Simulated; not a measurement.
Consider the substitution at a C–O bond: `OCO[SiH3]` + `NC=C=O` → `O=C=CNCO` + silanol.

Program: an electronic-structure code. Geometries: PBE0-D4/def2-TZVP. ΔE: electronic, gas phase. CCSD(T)/CBS adds triple-zeta CCSD(T) − MP2 to the extrapolated MP2 energy (def2 sets, frozen cores). DFT in def2-TZVPP. Each species was taken in one conformer, which may not be the lowest.

| species | ωB97X-V energy (Eh) |
| --- | --- |
| `OCO[SiH3]` | -481.66002 |
| `NC=C=O` | -207.95792 |
| `O=C=CNCO` | -322.49296 |
| `O[SiH3]` | -367.12562 |

**Question.** Work out ΔE.

**Answer.** ΔE = (-322.49296) + (-367.12562) − (-481.66002) − (-207.95792) = -0.00064 Eh = -0.4 kcal/mol. CCSD(T)/CBS gives -1.6 kcal/mol.

Largest T1 diagnostic among the species: 0.015.

In def2-TZVPP, CCSD(T) changes the Hartree–Fock value by −2.0 kcal/mol (the triples alone add −0.2 kcal/mol) and MP2 changes it by −2.9 kcal/mol.

Wall-clock times of runs on species here: CCSD(T)/def2-TZVPP single point (4 runs), 5.5 s to 4.1 min each. They ran on 2 to 4 threads of Arm Neoverse V1 or Arm Neoverse V2 (where recorded). Some shared hosts; development build.
